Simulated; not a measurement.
Two members of one family (SiC nanocrystals, H-capped), computed with an electronic-structure code in the gas phase. Binding counts from free atoms in the multiplicity of their measured ground term, without zero-point energy. The structures are stationary points that may keep the symmetry of their start.

First: C6H16Si4, cut from zinc blende (singlet, charge 0, PBE-D4/def2-SVP geometry).

```xyz
26

C     0.494    1.642    1.345
C     2.119   -0.307   -0.404
C     0.114   -1.399    1.666
C    -2.119    0.307    0.404
C    -0.494   -1.642   -1.345
C    -0.115    1.399   -1.666
Si    1.390   -0.032    1.328
Si   -0.886    1.705    0.042
Si    0.769   -0.281   -1.739
Si   -1.273   -1.392    0.370
H     1.226    2.458    1.154
H     0.064    1.826    2.354
H     2.874    0.480   -0.620
H     2.655   -1.281   -0.433
H    -0.320   -1.261    2.680
H     0.620   -2.391    1.667
H    -2.589    0.471    1.399
H    -2.941    0.331   -0.345
H     0.001   -2.637   -1.389
H    -1.292   -1.647   -2.120
H     0.608    2.212   -1.901
H    -0.906    1.439   -2.447
H     2.483   -0.059    2.372
H    -1.583    3.047    0.075
H     1.374   -0.501   -3.107
H    -2.274   -2.488    0.660
```

| level | HOMO (eV) | LUMO (eV) | gap (eV) | binding per atom (eV) |
| --- | --- | --- | --- | --- |
| PBE-D4/def2-SVP | -6.46 | -0.15 | 6.31 | 4.13 |
| PBE-D4/def2-TZVP | -6.51 | -0.46 | 6.05 | 4.11 |
| r2SCAN-D4/def2-TZVP | -6.78 | -0.03 | 6.75 | 4.08 |
| PBE0-D4/def2-SVP | -7.70 | 0.65 | 8.35 | 4.10 |
| PBE0-D4/def2-TZVP | -7.71 | 0.34 | 8.05 | 4.09 |

Second: C4H16Si6, cut from zinc blende (singlet, charge 0, PBE-D4/def2-SVP geometry).

```xyz
26

Si   -1.466   -0.749    1.473
Si   -1.527   -0.140   -1.590
Si   -0.635    2.074    0.423
Si    1.526    0.141    1.591
Si    1.467    0.748   -1.472
Si    0.633   -2.073   -0.424
C    -1.780    0.582    0.151
C     0.341   -1.316    1.296
C     0.281   -0.718   -1.712
C     1.157    1.456    0.266
H    -2.402   -1.916    1.274
H    -1.705   -0.185    2.852
H    -2.464   -1.302   -1.816
H    -1.815    0.906   -2.639
H    -0.865    2.669    1.790
H    -0.912    3.141   -0.607
H     1.317    0.715    2.970
H     2.960   -0.319    1.486
H     1.215    1.804   -2.521
H     2.899    0.289   -1.603
H    -0.284   -3.252   -0.640
H     2.058   -2.556   -0.549
H    -2.836    0.925    0.240
H     0.543   -2.096    2.064
H     0.448   -1.145   -2.727
H     1.844    2.318    0.423
```

Estimate the same table for the second.


```tsv
level	HOMO (eV)	LUMO (eV)	gap (eV)	binding per atom (eV)
PBE-D4/def2-SVP	-6.98	-0.79	6.19	3.79
PBE-D4/def2-TZVP	-7.04	-1.09	5.95	3.78
r2SCAN-D4/def2-TZVP	-7.31	-0.79	6.53	3.78
PBE0-D4/def2-SVP	-8.21	0.00	8.21	3.78
PBE0-D4/def2-TZVP	-8.22	-0.28	7.95	3.77
```

Run times: 24 timed runs behind this (inputs of 26 atoms) took 8.5 s to 1.9 min of wall time each (median 19 s), on 2 to 4 threads of AMD EPYC 7R13 or Arm Neoverse V1, plus one NVIDIA H100 GPU for 12 of the runs. Among them: PBE-D4/def2-TZVP single point (5 runs), 13 to 23 s each on 2 to 4 threads, plus one NVIDIA H100 GPU for 4 of the runs; PBE0-D4/def2-TZVP single point (5 runs), 14 to 62 s each on 2 to 4 threads, plus one NVIDIA H100 GPU for 4 of the runs; PBE-D4/def2-SVP single point (5 runs), 8.5 to 92 s each on 2 to 4 threads, plus one NVIDIA H100 GPU for one of the runs; PBE0-D4/def2-SVP single point (5 runs), 15 s to 1.9 min each on 2 to 4 threads, plus one NVIDIA H100 GPU for one of the runs. Each time covers all that its run computed. The hosts and some GPUs were shared, and the program was a development build.
